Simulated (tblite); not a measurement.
Method: GFN2-xTB as coded in tblite; computed harmonic values from a numerical Hessian at the method's own geometry, unscaled. This tight-binding method is rough: wavenumbers can miss measured ones by several per cent, in bad cases by 10 to 20. Modes of hydrogen on silicon can be 10 to 20 % off. One conformer each. Open shells enter through the occupations alone, without spin polarisation, and single modes of such species can be off by tens of per cent. Thermal functions are those of the rigid rotor and harmonic oscillator, without mixing of conformers.

Problem. Order these by their heat capacity Cp at 500 K, highest first (cal/(mol K)).
A. `C=C1[SiH2]O[SiH2][Si@]1(C)Cl`
B. `[CH2][CH+]OC(F)F` [radical]
C. `N#CC[C@@H]1CC[SiH2]C1`
D. `ClC[SiH2]C1=NC=CC=C1Cl`
E. `C=C1[SiH2][SiH2]O[SiH2][C@H]1Cl`

Solution. E (61.8), A (61.2), D (58.8), C (55.7), B (33.5).

```tsv
SMILES	atoms	mass (u)	symmetry number	modes under 300 cm⁻¹	ZPE (kcal/mol)	S translation (cal/(mol K))	S rotation	S vibration	S spin	S	Cp
C=C1[SiH2][SiH2]O[SiH2][C@H]1Cl	17	179.96	1	7	65.1	44.1	31.7	56.9	0.0	132.7	61.8
C=C1[SiH2]O[SiH2][Si@]1(C)Cl	17	179.96	1	9	67.8	44.1	32.0	62.6	0.0	138.6	61.2
ClC[SiH2]c1ncccc1Cl	17	190.97	1	7	69.3	44.2	33.1	56.6	0.0	134.0	58.8
N#CC[C@@H]1CC[SiH2]C1	19	125.07	1	5	96.2	43.0	30.5	42.4	0.0	115.8	55.7
[CH2][CH+]OC(F)F	10	94.02	1	3	39.8	42.1	28.1	24.6	1.4	96.3	33.5
```

Entropies and Cp are for 500 K and 1 bar.

Run times: 5 timed runs behind this (GFN2-xTB harmonic vibrations; inputs of 10 to 19 atoms) took 0.12 to 1.9 s of wall time each (median 1.7 s), on one thread of various Arm Neoverse and Intel Xeon processors. The hosts were shared, so the times are rough.
